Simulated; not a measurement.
The gradient vanishes at this geometry of [tetrafluoroborate]− (point group Td).

```xyz
5

F      0.8915     0.5583    -0.9581
B      0.0000     0.0000     0.0000
F     -0.8551    -0.9404    -0.6394
F      0.7476    -0.6546     1.0184
F     -0.7838     1.0367     0.5790
```
Charge -1, spin multiplicity 1.

Q: Minimum or saddle, according to PBE/def2-TZVPD, restricted?

A: Minimum. Harmonic wavenumbers (cm⁻¹): 328, 328, 490, 490, 490, 725 (the lowest ones).
